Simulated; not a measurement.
Input:

Input:
```yaml
crystal:
  periodic: [false, false, false]
  atoms:
    - {symbol: W, position_ang: [0.07425801, 0.14101859, 0.08941642]}
    - {symbol: O, position_ang: [1.55981019, -0.37506065, -0.53814589]}
    - {symbol: O, position_ang: [-0.51637768, -0.75059526, 1.40213715]}
    - {symbol: F, position_ang: [-1.10356416, 0.97371404, -1.00986454]}
basis:
  gaussian:
    orbitals: def2-TZVP
hamiltonian:
  xc: b3lyp
  dispersion: d3bj
magnetization: {spin_polarized: true, initial_magnetization: 1}
relax: {f_tol: 0.002, max_steps: 150}
```

### Question
What final total energy does it print?

### Answer
-317.65008 Eh (B3LYP-D3(BJ)/def2-TZVP). The basis has 133 functions.

The spin state was set by rule; other spins were not relaxed.
